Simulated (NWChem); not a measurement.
```
              SMILES    formula  geometry optimised at
-  -----------------  ---------  ---------------------
A  [Si@@H]1(N=CO1)Cl  CH2ClNOSi          PBE0/def2-SVP
B   FC1=C[C@@H](F)C1     C4H4F2          PBE0/def2-SVP
C      CC[C@@H](F)Cl    C3H6ClF    PBE-D3(BJ)/def2-SVP
D      C1=CO[SiH2]C1    C3H6OSi    PBE-D3(BJ)/def2-SVP
```

Rank by lowest singlet excitation energy, lowest first, as NWChem gives it at PBE/6-31+G*, full TDDFT. Flexible species stand in one conformer each, which need not be the lowest.

D (4.45 eV), A (5.13 eV), B (6.43 eV), C (6.83 eV)
